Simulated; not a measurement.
The numbers below are computed, except where a source is named.
All-electron atom: Ts in [Rn] 5f14 6d10 7s2 7p5 (a chosen configuration; the ground configuration is not known). Level of theory: scalar-relativistic Kohn-Sham, PBE, spin-polarised, spherical densities, point nucleus; open shells are filled with parallel spins first (spin-orbit coupling, left out, can overturn this in heavy ions) (a radial shooting solver on a logarithmic mesh with Libxc functionals).

X-ray form factor f0, the Fourier transform of the density (f0(0) = 117):

sin(theta)/lambda (1/angstrom)  f0 (electrons)
0.05                                   115.284
0.1                                    110.935
0.15                                   105.446
0.2                                     99.821
0.25                                    94.436
0.3                                     89.372
0.4                                     80.220
0.5                                     72.348
0.6                                     65.656
0.8                                     55.057
1                                       47.107
1.25                                    39.759
1.5                                     34.398
2                                       26.639

The calculation behind this took 0.44 s of wall time on one thread (processor not recorded).
